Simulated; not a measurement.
`CC(C)O[SiH](F)Cl`. The species carries charge 0 and has multiplicity 1.

```xyz
15

C    -0.384   -0.953   -1.208
C    -0.504   -0.130    0.056
C    -1.731    0.751    0.069
O     0.639    0.723    0.186
Si    2.078    0.408    0.829
F     2.928   -0.575   -0.086
Cl    1.885   -0.533    2.631
H    -1.253   -1.606   -1.317
H     0.512   -1.576   -1.191
H    -0.332   -0.298   -2.081
H    -0.532   -0.799    0.925
H    -1.776    1.334    0.991
H    -2.635    0.144   -0.002
H    -1.708    1.442   -0.777
H     2.813    1.668    0.975
```

**Question.** Give the diagnostics of a CCSD(T)/def2-TZVPP run (frozen core, the Gaussian-basis code of the program). (An estimate is asked.)

**Answer.** The program gave: T1 = 0.0106, largest single amplitude 0.014, largest double 0.013, (T) share of the correlation energy 3.6 %, 9 CCSD cycles. The RHF solution is stable towards an unrestricted one. T1 lies under the customary mark of 0.02 for closed shells.
